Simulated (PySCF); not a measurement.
Input for PySCF:
```python
from pyscf import gto, scf, dft

mol = gto.M(
    atom='''
C    -1.19900215   -0.83639300    0.12677471
C     0.01387559    0.02593350    0.15918196
C     1.35357790   -0.54836869   -0.14265299
N    -0.15604386    1.41099659    0.03001501
H    -1.00348330   -1.78518800    0.62292084
H    -1.52305459   -1.06507776   -0.90040408
H    -2.03019307   -0.34664268    0.63260756
H     1.47859716   -1.50511862    0.36093446
H     2.14235413    0.12417312    0.19219051
H     1.50113967   -0.72383813   -1.21961119
H     0.58823510    1.88250990   -0.46690228
H    -1.07199613    1.69517515   -0.29166300
''',
    basis='def2-svp',
    spin=1,
    verbose=3,
)

mf = dft.UKS(mol)
mf.xc = 'pbe0'
mf.kernel()
```

What does this run give for the dipole moment, <S^2>, nuclear repulsion energy, number of basis functions, Mulliken (on the basis functions themselves) charges in atom order?


| Property | Value |
|---|---|
| dipole moment | 1.36 D |
| <S^2> | 0.754 |
| nuclear repulsion energy | 127.0686 Eh |
| number of basis functions | 96 |
| Mulliken (on the basis functions themselves) charges in atom order | C1 -0.02, C2 -0.22, C3 -0.02, N4 -0.17, H5 0.04, H6 0.03, H7 0.04, H8 0.04, H9 0.04, H10 0.03, H11 0.11, H12 0.11 |

These values belong to the state on which the SCF converged, which isn't shown to be the lowest.
